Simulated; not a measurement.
BeMeNp (C₆H₁₄Be). Charge 0, multiplicity 1. Geometry PBE-D4/def2-SVP.

```xyz
21

Be   -1.501   -0.908   -0.706
C    -2.002   -2.371   -1.364
C    -0.998    0.565   -0.041
C     0.502    0.649    0.362
C     0.822    2.034    0.955
C     0.813   -0.434    1.412
C     1.381    0.416   -0.882
H    -1.837   -3.225   -0.670
H    -1.459   -2.621   -2.303
H    -3.086   -2.379   -1.618
H    -1.227    1.390   -0.759
H    -1.627    0.797    0.853
H     0.610    2.839    0.220
H     1.890    2.117    1.249
H     0.206    2.232    1.856
H     0.183   -0.307    2.317
H     0.621   -1.454    1.011
H     1.875   -0.399    1.733
H     1.199   -0.589   -1.324
H     1.172    1.171   -1.668
H     2.462    0.477   -0.634
```

Estimate the orbital energies around the gap (eV) with HF/STO-3G, HF/def2-TZVP, PBE-D4/def2-SVP, PBE0-D4/def2-TZVP, CAM-B3LYP-D4/def2-TZVP.


| orbital | HF/STO-3G | HF/def2-TZVP | PBE-D4/def2-SVP | PBE0-D4/def2-TZVP | CAM-B3LYP-D4/def2-TZVP |
| --- | --- | --- | --- | --- | --- |
| HOMO−9 | -13.61 | -14.54 | -9.17 | -10.78 | -12.29 |
| HOMO−8 | -13.17 | -14.17 | -9.01 | -10.58 | -12.05 |
| HOMO−7 | -13.17 | -14.16 | -9.00 | -10.56 | -12.04 |
| HOMO−6 | -12.85 | -13.74 | -8.50 | -10.05 | -11.53 |
| HOMO−5 | -12.53 | -13.50 | -8.37 | -9.90 | -11.36 |
| HOMO−4 | -11.69 | -12.81 | -7.89 | -9.35 | -10.79 |
| HOMO−3 | -10.98 | -12.22 | -7.53 | -8.93 | -10.35 |
| HOMO−2 | -10.81 | -12.07 | -7.47 | -8.85 | -10.25 |
| HOMO−1 | -10.72 | -11.95 | -7.16 | -8.63 | -10.09 |
| HOMO | -9.38 | -10.71 | -6.24 | -7.57 | -8.99 |
| LUMO | 7.06 | 1.68 | -0.51 | 0.10 | 0.67 |
| LUMO+1 | 7.21 | 3.21 | -0.28 | 0.29 | 1.23 |
| LUMO+2 | 12.02 | 3.28 | 0.06 | 0.53 | 1.46 |
| LUMO+3 | 16.18 | 3.99 | 1.27 | 1.55 | 2.29 |
| LUMO+4 | 16.31 | 4.85 | 2.08 | 2.34 | 3.10 |
| LUMO+5 | 16.62 | 5.07 | 2.09 | 2.39 | 3.18 |

Run times: 5 timed runs behind this (inputs of 21 atoms) needed 0.15 to 3.1 s of wall time each (median 1.6 s), on 4 threads of Intel Xeon 6975P-C. Among them: PBE-D4/def2-SVP single point, 1 s; PBE0-D4/def2-TZVP single point, 3 s; CAM-B3LYP-D4/def2-TZVP single point, 3.1 s. Launch command: `dft run in.yaml --threads 4 --pin off --events-out ev --progress --plain --max-ram 4787MiB`. This isn't a like-for-like benchmark. The hosts were shared with other jobs. The program was a development build.
